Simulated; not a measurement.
Reactions of styrene, C8H8.

Gas-phase electronic energies from the program, PBE0-D4/def2-TZVP geometries. CBS: MP2 limit from def2 TZ/QZ plus the TZ coupled-cluster correction, frozen cores. This one scheme is used for every species, atoms too. No spin–orbit coupling; open shells (•) take unrestricted orbitals. Spin–orbit coupling would lower the free atoms: a little for C. Elements past krypton have def2 core potentials. For Sn outer-core shells are correlated without core-valence functions, so the limit isn't a true one: a few kJ/mol of doubt a bond, and 10 to 20 or more in all where bonds break to atoms. One conformer a species, not always the lowest.

(1) Order these by ΔE at CCSD(T)/CBS, lowest first. (Best estimate.)
A. styrene + CH₃SH → `CSc1ccccc1` + ethylene
B. styrene + `BO` → `BOC=C` + benzene
C. styrene + `O=CCC(=O)C(F)(F)F` → `O=C(CC(=O)C(F)(F)F)c1ccccc1` + ethylene
D. styrene → 8 C• + 8 H•
E. styrene + `[OH][SnH3]` → `C=C[O][SnH3]` + benzene
F. styrene → `C12C3C4C1C1C2C3C41`

Largest T1 diagnostic: 0.015, for `C=C[O][SnH3]`.

## Answers

(1) C (-20.2 kJ/mol), A (+18.3 kJ/mol), E (+36.5 kJ/mol), B (+51.8 kJ/mol), F (+461.7 kJ/mol), D (+7570.1 kJ/mol).

Wall-clock times of runs on species here: PBE0-D4/def2-TZVP vibrational analysis (8 runs), 7.5 s to 3.1 min each. They ran on 2 to 4 threads of various AMD EPYC, Arm Neoverse and Intel Xeon processors (where recorded), plus one NVIDIA H100 GPU for 3 of the runs. Some shared hosts and GPUs; development build.
